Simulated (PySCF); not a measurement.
Compound: CH9B6N.
Structure used (PBE0-D3(BJ)/def2-SVP), in Å, numbered top down from 1:
```
atom  x, y, z in Å
B1    -1.0013   -1.2549   -0.1185
B2    -1.2072    0.1839    0.8433
B3     0.8868    0.5640   -1.0357
B4     0.0074    1.3953    0.2965
B5     0.4337   -0.2966    0.4307
B6     0.2163   -1.0357   -1.2083
H7    -1.4672   -2.2496    0.3610
H8    -1.7931    0.2896    1.8814
H9     1.9317    0.9674   -1.4578
H10    0.4230    2.3138    0.9394
C11    1.4597   -0.7942    1.4744
N12    2.2292   -1.1741    2.2533
H13    0.9221   -1.8210   -1.7753
H14   -1.9362   -0.2939   -0.1741
H15   -1.3002    1.4450    0.2875
H16    0.1022    1.6972   -0.9734
H17    0.0647    0.0631   -1.9638
```

Computed, not measured: TDDFT CAM-B3LYP/def2-SVPD, vertical, gas phase, core orbitals frozen in the response in PySCF 2.14.0, density-fitted response routines.

Computed states:

```
state  E (eV)       f
   S1    5.28   0.039
   S2    5.44   0.054
   S3    6.83   0.017
   S4    6.99  0.0054
   S5    7.04  0.0053
   S6    7.06   0.034
   S7    7.14   0.022
   S8    7.22   0.024
   S9    7.41   0.038
  S10    7.49  0.0014
```

Broadening: Gaussians 0.3 eV wide at half height, area fixed by f = 4.319×10⁻⁹ ∫ε dν̃. The width is an assumption, not a result. The curve ends short of the highest state used, and states not computed would add to its high-energy end.

**Question.** What does the envelope look like, and where are its maxima?

**Answer.** 
λ (nm), ε (L mol⁻¹ cm⁻¹) and a bar:
```
    179.8       3616 ################
    182.0       2289 ##########
    184.2       1306 ######
    186.4        594 ###
    188.6        201 #
    190.8         50 
    193.0          9 
    195.2          1 
    197.4          0 
    199.6          0 
    201.8          0 
    204.0          0 
    206.2          0 
    208.3          2 
    210.5         10 
    212.7         48 
    214.9        181 #
    217.1        535 ##
    219.3       1272 #####
    221.5       2472 ###########
    223.7       4002 #################
    225.9       5504 ########################
    228.1       6571 ############################
    230.3       6952 ##############################
    232.5       6630 #############################
    234.7       5755 #########################
    236.9       4559 ####################
    239.1       3288 ##############
    241.2       2195 #########
    243.4       1302 ######
    245.6        697 ###
    247.8        336 #
    250.0        147 #
    252.2         58 
    254.4         21 
    256.6          7
```

Maxima: 230 nm (5.38 eV), ε about 7000, made up of S1 (37%) and S2 (63%) (ε in L mol⁻¹ cm⁻¹; maxima over ε = 5, shares over 10%). At its high-energy end, 6.89 eV, the curve is still rising (ε about 3500, from S3, S4 and S6).

**Question.** On this curve, what absorbance would a 10⁻³ mol/L sample give at 193 nm over a 1 cm path?

**Answer.** 193 nm is 6.424 eV, where ε is about 9.2 L mol⁻¹ cm⁻¹, so A = ε c l ≈ 0.0092 (Beer–Lambert, with the gas-phase spectrum and the assumed width).

**Question.** Coming from long wavelengths, where does ε first pass 100 L mol⁻¹ cm⁻¹?

**Answer.** At about 251 nm (4.94 eV), 0.34 eV below S1.

**Question.** What would ε be at 5.38 eV, the highest of these maxima, with half the width (0.15 eV)?

**Answer.** About 8250 L mol⁻¹ cm⁻¹ against 6950, a factor of about 1.2; a lone state at its own centre would give exactly 2.

The vertical ionisation energy (ΔSCF) is 9.94 eV, 2.44 eV above S10.

Timing: the TDDFT CAM-B3LYP/def2-SVPD run behind this (17 atoms in its input) needed 2.2 min (wall time) on one thread of Intel Xeon Platinum 8488C, with a peak memory of 1.3 GiB. The host was shared with other jobs.
